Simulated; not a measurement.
Values are calculated unless marked as measured or tabulated.
Task: The mean radii <r> (bohr) of the occupied orbitals of an atom or ion are listed with their occupations. Level of theory: scalar-relativistic Kohn-Sham, LDA (Slater exchange, Perdew-Wang correlation), spin-polarised, spherical densities, finite nucleus; Fermi nuclear charge, rms radius of each element as measured or else 0.836 A^(1/3) + 0.57 fm (a radial shooting solver on a logarithmic mesh with Libxc functionals).

orbital  occ.      <r>
1s up       1  0.01345
1s down     1  0.01345
2s up       1  0.05642
2s down     1  0.05642
2p up       3  0.05269
2p down     3  0.05269
3s up       1   0.1455
3s down     1   0.1455
3p up       3   0.1498
3p down     3   0.1498
3d up       5   0.1363
3d down     5   0.1363
4s up       1   0.3132
4s down     1   0.3131
4p up       3   0.3368
4p down     3   0.3366
4d up       5   0.3473
4d down     5   0.3470
4f up       7   0.3379
4f down     7   0.3375
5s up       1   0.6129
5s down     1   0.6123
5p up       3   0.6666
5p down     1   0.6664

Name the element and its charge. Open shells, if any, are filled with parallel spins first.

Result: Z = 93, neptunium, charge +27: Np27+ in [Kr] 4d10 4f14 5s2 5p4. The 1s radius gives Z: for a bare nucleus <r> = (2 gamma + 1)/(2Z) with gamma = sqrt(1 - (Z/c)^2), 0.01327 bohr for Z = 93, and screening makes it slightly larger (0.01345 here). The occupations add up to 66, and the charge is Z minus that.

Timing: the run behind this took 0.32 s of wall time on one thread (processor not recorded).
